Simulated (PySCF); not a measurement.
Members of one series of related molecules.

All values: PBE0/pcSseg-1 (PySCF) at GFN2-xTB geometries, gas phase, one conformer each.

(1) Rank by the highest Hirshfeld charge on any atom, highest value first.
A. `C=CN1CCCN1C=C`
B. `C=CN1CCCN1`
C. `C=CN1NCC[C@@H]1CC`

(2) Rank by LUMO energy, highest first.
A. `C=CN1NCC[C@@H]1C`
B. `C=CN1CCCN1CC`
C. `C=CCN1CCCN1C=C`
D. `C=CN1CCCN1`

Results:

(1) C (+0.109 e), B (+0.099 e), A (+0.054 e).

(2) B (1.21 eV), A (0.99 eV), D (0.85 eV), C (0.18 eV).

All values together:

```csv
SMILES,change,formula,μ (D),HOMO (eV),LUMO (eV),lowest IAO charge (e),highest IAO charge (e),lowest Hirshfeld charge (e),highest Hirshfeld charge (e)
C=CN1CCCN1,parent,C5H10N2,2.83,-5.41,0.85,-0.425 (C),+0.221 (H),-0.169 (C),+0.099 (H)
C=CN1CCCN1C(C)C,H replaced by iPr,C8H16N2,2.27,-5.28,1.20,-0.446 (C),+0.158 (H),-0.176 (C),+0.047 (H)
C=CN1CCCN1CC,H replaced by C2H5,C7H14N2,2.35,-5.42,1.21,-0.445 (C),+0.159 (H),-0.176 (C),+0.048 (H)
C=CN1NCC[C@@H]1C,H replaced by CH3,C6H12N2,1.70,-5.45,0.99,-0.439 (C),+0.256 (H),-0.173 (C),+0.114 (H)
C=CN1NCC[C@@H]1CC,H replaced by C2H5,C7H14N2,2.69,-5.60,1.12,-0.421 (C),+0.248 (H),-0.168 (C),+0.109 (H)
C=CCN1CCCN1C=C,H replaced by allyl,C8H14N2,2.25,-5.48,0.18,-0.445 (C),+0.162 (H),-0.175 (C),+0.048 (H)
C=CN1CCCN1C=C,H replaced by vinyl,C7H12N2,2.60,-5.55,0.92,-0.436 (C),+0.164 (H),-0.168 (C),+0.054 (H)
C=CN1CCCN1CCC,H replaced by nPr,C8H16N2,2.37,-5.42,1.20,-0.446 (C),+0.159 (H),-0.176 (C),+0.048 (H)
```

Conformers: `[CH2:1]=[CH:2][N:3]1[CH2:4][CH2:5][CH2:6][NH:7]1` with C1–C2–N3–C4 156°, C2–N3–C4–C5 -163°, N3–C4–C5–C6 -6°, C4–C5–C6–N7 28°, C5–C6–N7–N3 -39°; `[CH2:1]=[CH:2][N:3]1[CH2:4][CH2:5][CH2:6][N:7]1[CH:8]([CH3:9])[CH3:10]` with C1–C2–N3–C4 26°, C6–N7–C8–C9 73°, C2–N3–C4–C5 145°, N3–C4–C5–C6 -18°, C4–C5–C6–N7 29°, C5–C6–N7–C8 96°; `[CH2:1]=[CH:2][N:3]1[CH2:4][CH2:5][CH2:6][N:7]1[CH2:8][CH3:9]` with C1–C2–N3–C4 25°, C6–N7–C8–C9 83°, C2–N3–C4–C5 143°, N3–C4–C5–C6 -20°, C4–C5–C6–N7 33°, C5–C6–N7–C8 88°; `[CH2:1]=[CH:2][N:3]1[NH:4][CH2:5][CH2:6][C@@H:7]1[CH3:8]` with C1–C2–N3–N4 20°, C2–N3–N4–C5 89°, N3–N4–C5–C6 38°, N4–C5–C6–C7 -16°, C5–C6–C7–C8 107°; `[CH2:1]=[CH:2][N:3]1[NH:4][CH2:5][CH2:6][C@@H:7]1[CH2:8][CH3:9]` with C1–C2–N3–N4 19°, C6–C7–C8–C9 177°, C2–N3–N4–C5 105°, N3–N4–C5–C6 37°, N4–C5–C6–C7 -26°, C5–C6–C7–C8 126°; `[CH2:1]=[CH:2][CH2:3][N:4]1[CH2:5][CH2:6][CH2:7][N:8]1[CH:9]=[CH2:10]` with C1–C2–C3–N4 138°, C2–C3–N4–C5 -71°, C7–N8–C9–C10 -26°, C3–N4–C5–C6 -86°, N4–C5–C6–C7 -32°, C5–C6–C7–N8 18°, C6–C7–N8–C9 -143°; `[CH2:1]=[CH:2][N:3]1[CH2:4][CH2:5][CH2:6][N:7]1[CH:8]=[CH2:9]` with C1–C2–N3–C4 -25°, C6–N7–C8–C9 146°, C2–N3–C4–C5 -143°, N3–C4–C5–C6 21°, C4–C5–C6–N7 -35°, C5–C6–N7–C8 -96°; `[CH2:1]=[CH:2][N:3]1[CH2:4][CH2:5][CH2:6][N:7]1[CH2:8][CH2:9][CH3:10]` with C1–C2–N3–C4 25°, C6–N7–C8–C9 84°, N7–C8–C9–C10 174°, C2–N3–C4–C5 143°, N3–C4–C5–C6 -19°, C4–C5–C6–N7 33°, C5–C6–N7–C8 87°.

Problem. Give the shifts from the parent, `C=CN1CCCN1`.

Solution. 
```tsv
SMILES	change in μ (D)	change in HOMO (eV)	change in LUMO (eV)
C=CN1CCCN1C(C)C	-0.56	+0.13	+0.35
C=CN1CCCN1CC	-0.48	-0.01	+0.36
C=CN1NCC[C@@H]1C	-1.13	-0.04	+0.14
C=CN1NCC[C@@H]1CC	-0.14	-0.19	+0.27
C=CCN1CCCN1C=C	-0.58	-0.07	-0.67
C=CN1CCCN1C=C	-0.23	-0.14	+0.07
C=CN1CCCN1CCC	-0.46	-0.01	+0.35
```

Time and hardware: 8 timed runs behind this (PBE0/pcSseg-1 NMR shielding; inputs of 17 to 26 atoms) took 31 s to 2.9 min of wall time each (median 63 s), on one thread of various Arm Neoverse and Intel Xeon processors (where recorded). Some hosts were shared, so the times are rough.
